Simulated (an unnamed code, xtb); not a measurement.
**Relative energy of two structures of CHOSi2−**

Structure X: a singlet given by its coordinates. Structure Y: a singlet given by its coordinates. Both are isolated ions in the gas phase, relaxed with r2SCAN-D4/def2-SVPD.

X (Å):

```
atom    x (Å)    y (Å)    z (Å)
   C  -0.0844   0.0847  -0.7269
   O  -2.3502  -0.1951   1.4574
  Si   0.9382   1.2974   0.2310
  Si  -1.0234   0.2950   0.7624
   H   0.0633  -0.3712  -1.7174
```

Close contacts (Å): C1–Si3 1.85, C1–Si4 1.77, O2–Si4 1.58, Si3–Si4 2.27, C1–H5 1.10.

Y (Å):

```xyz
5

C    -0.6910   -0.0351   -1.2565
O     1.1157    1.0491    0.9573
Si    0.4008   -0.0686    0.1203
Si   -1.7294   -0.1663   -2.5561
H     0.7077   -1.4729    0.5861
```

Close contacts (Å): C1–Si3 1.76, C1–Si4 1.67, O2–Si3 1.57, Si3–H5 1.51.

Energies in hartree; the thermal terms are from r2SCAN-D4/def2-SVPD harmonic frequencies (ideal gas, rigid rotor, one conformer each, 298.15 K, 1 atm) and include the zero-point energy:

|  | X | Y |
| --- | --- | --- |
| E, CCSD(T)/def2-SVPD | −691.452817 | −691.451397 |
| E, MP2/def2-SVPD | −691.407760 | −691.408301 |
| E, MP2/def2-TZVPPD | −691.845151 | −691.843051 |
| zero-point energy | 0.018831 | 0.016156 |
| H(298 K) − E | 0.024257 | 0.022205 |
| G(298 K) − E | −0.008955 | −0.012789 |

Correct the CCSD(T) difference for the basis set by the MP2 change, then work out ΔE, ΔE₀, ΔH and ΔG for X → Y in kJ/mol (1 Eh = 2625.50 kJ/mol) and the equilibrium ratio [Y]/[X].

1. Differences Y − X: CCSD(T) +0.001420, MP2 in the small set −0.000541, MP2 in the large set +0.002100 Eh.
2. ΔE = +0.001420 + (+0.002100 − (−0.000541)) = +0.004061 Eh = +10.66 kJ/mol.
3. ΔE₀ = ΔE + ΔZPE = +0.004061 + (−0.002675) Eh = +3.64 kJ/mol.
4. ΔH = ΔE + (−0.002052) Eh = +5.27 kJ/mol.
5. ΔG = ΔE + (−0.003834) Eh = +0.60 kJ/mol, so ΔS = (ΔH − ΔG)/T = +15.7 J/(mol K).
6. kT = 0.9442 mEh, so K = [Y]/[X] = exp(−ΔG/kT) = exp(−0.24) ≈ 0.79.

The two are too close for this level to say which is favoured. An error of 4 kJ/mol in ΔG would change K by a factor of 5. MP2/def2-SVPD found them nearly level. GFN2-xTB gave ΔE the other sign. Large T1 diagnostics make the coupled-cluster value less sure. Mirror images and further conformers aren't counted.

Other levels gave ΔE = −71.0 (GFN2-xTB); +76.3 (HF/STO-3G, GFN2-xTB geometries); +24.7 (r2SCAN-D4/def2-SVPD//GFN2-xTB); +24.1 (r2SCAN-D4/def2-SVPD); +6.1 (HF/def2-SVPD); −1.4 (MP2/def2-SVPD); +3.7 (CCSD(T)/def2-SVPD) kJ/mol. The correlated steps freeze 12 core orbitals. Programs: unnamed code, xtb 6.7.1.

Wall time of the runs with 5 atoms in the input: unnamed code (12 runs), 0.12 to 45 s each. They ran on one thread of Intel Xeon 6975P-C (Granite Rapids). The hosts were shared, and the unnamed code was a development build.
